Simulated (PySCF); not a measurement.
Unknown compound

An unknown has the formula C4H7F2NSi2. Its calculated NMR data are:

¹H NMR (300 MHz, computed): δ 5.92 (m, 2H), 5.53 (m, 2H), 4.42 (s, 3H).

¹³C{¹H} NMR (computed): δ 180.6 (C), 123.6 (C), 121.9 (C), 92.1 (CH2).

- geometry from GFN2-xTB
- shieldings: GIAO PBE0/pcSseg-1
- run in PySCF
- single conformer, no relativistic terms, fast rotation and ring inversion assumed for equivalent nuclei, in vacuum

Scale: ¹H and ¹³C against TMS (reference shieldings calculated alike).

**Question.** Propose a structure and justify it.

**Answer.** 
- Rings plus π bonds: 3 (no ring in the answer).
- 4 carbon signals for 4 carbons: no two carbons are equivalent.
- Carbon types of the structure: 3 × C, 1 × CH2, leaving 5 H on heteroatoms.
- δC 180.6, 121.9: fully substituted alkene carbon.
- δC 123.6: nitrile carbon; typical of a nitrile.
- δC 92.1: allylic sp3 CH2 bonded to F; the inductive effect lowers its shielding.
- δH 5.92: hydrogen on an allylic sp3 CH2 bonded to F; its carbon carries F, hence the downfield position.
- δH 5.53: hydrogen on a silicon bonded to C, F.
- δH 4.42: hydrogen on a silicon bonded to C.

These data were computed for SMILES N#C/C([SiH3])=C(/CF)[SiH2]F.

The data come from this structure; uniqueness wasn't tested.

Splittings by ¹⁹F in the carbon and heteronuclear signals aren't shown, as no couplings were computed. Shifts are as computed. Against solution values, carbons near 30 ppm lie about +3 ppm off and those near 130 ppm about +5 ppm. Of 1309 compounds with measured shifts, 239 miss one by over three times the rms of a fit or turn the order of signals round; such compounds aren't used in these exercises. No couplings were computed; multiplicities are counted from neighbouring protons, with m where these are inequivalent, close in shift, in a saturated or five-membered ring or joined by F or P, and br s for small geminal =CH2 splittings.

The PBE0/pcSseg-1 NMR shielding run behind this (16 atoms in its input) took 77 s (wall time) on one thread of Arm Neoverse N1, with a peak memory of 0.91 GiB. The host was shared with other jobs, which can slow a run.
